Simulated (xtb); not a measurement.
xtb input (GFN2-xTB):

```bash
xtb mol.xyz --gfn 2 --ohess tight --chrg 0 --uhf 1
```
mol.xyz:
```
16

C     -2.21743984    -1.37321173     0.00109011
C     -1.12193267    -0.37609963     0.00117425
C     -1.34220472     1.03529813     0.03598320
C     -0.24053666     1.79913791     0.00577267
C      1.02752366     1.38881953     0.02802954
C      1.16460076    -0.06354764    -0.03659050
C      2.51282642    -0.70253165    -0.00674420
N      0.09134888    -0.83563236     0.01817659
H     -3.24666820    -0.91274477    -0.02412596
H     -2.14711086    -1.99676671    -0.91145157
H     -2.19064217    -2.04734627     0.83680257
H     -2.37011391     1.35535279     0.03439032
H      1.85398797     1.97535131     0.03841355
H      3.34943208     0.07500290    -0.02987036
H      2.63412794    -1.31271635     0.89500125
H      2.67646555    -1.27971654    -0.86391076
```

End of the output:

```
   temp. (K)  partition function   enthalpy   heat capacity  entropy
                                   cal/mol     cal/K/mol   cal/K/mol   J/K/mol
Note: The following floating-point exceptions are signalling: IEEE_UNDERFLOW_FLAG IEEE_DENORMAL
normal termination of xtb
 298.15  VIB   8.65                 2270.973     18.950     11.904
         ROT  0.140E+06              888.752      2.981     26.532
         INT  0.121E+07             3159.725     21.931     38.436
         TR   0.106E+28             1481.254      4.968     39.878
         TOT                        4640.9788    26.8991    78.3140   327.6657

       T/K    H(0)-H(T)+PV         H(T)/Eh          T*S/Eh         G(T)/Eh
   ------------------------------------------------------------------------
    298.15    0.739587E-02    0.134324E+00    0.372095E-01    0.971142E-01
   ------------------------------------------------------------------------

         :::::::::::::::::::::::::::::::::::::::::::::::::::::
         ::                  THERMODYNAMIC                  ::
         :::::::::::::::::::::::::::::::::::::::::::::::::::::
         :: total free energy         -21.798477192849 Eh   ::
         ::.................................................::
         :: total energy              -21.895591405875 Eh   ::
         :: zero point energy           0.126927839972 Eh   ::
         :: G(RRHO) w/o ZPVE           -0.029813626945 Eh   ::
         :: G(RRHO) contrib.            0.097114213027 Eh   ::
         :::::::::::::::::::::::::::::::::::::::::::::::::::::
imag cut-off (cm-1) :    5.00
 found            2  significant imaginary frequencies
 writing imag mode distorted coords to xtbhess.xyz
 for further optimization.

optimized geometry written to: xtbopt.xyz

           -------------------------------------------------
          | TOTAL ENERGY              -21.895591405875 Eh   |
          | TOTAL ENTHALPY            -21.761267695391 Eh   |
          | TOTAL FREE ENERGY         -21.798477192849 Eh   |
          | GRADIENT NORM               0.000212473006 Eh/α |
          | HOMO-LUMO GAP               2.268091275965 eV   |
           -------------------------------------------------

------------------------------------------------------------------------
------------------------------------------------------------------------
 total:
 SCF:
 ANC optimizer:
 analytical hessian:
```
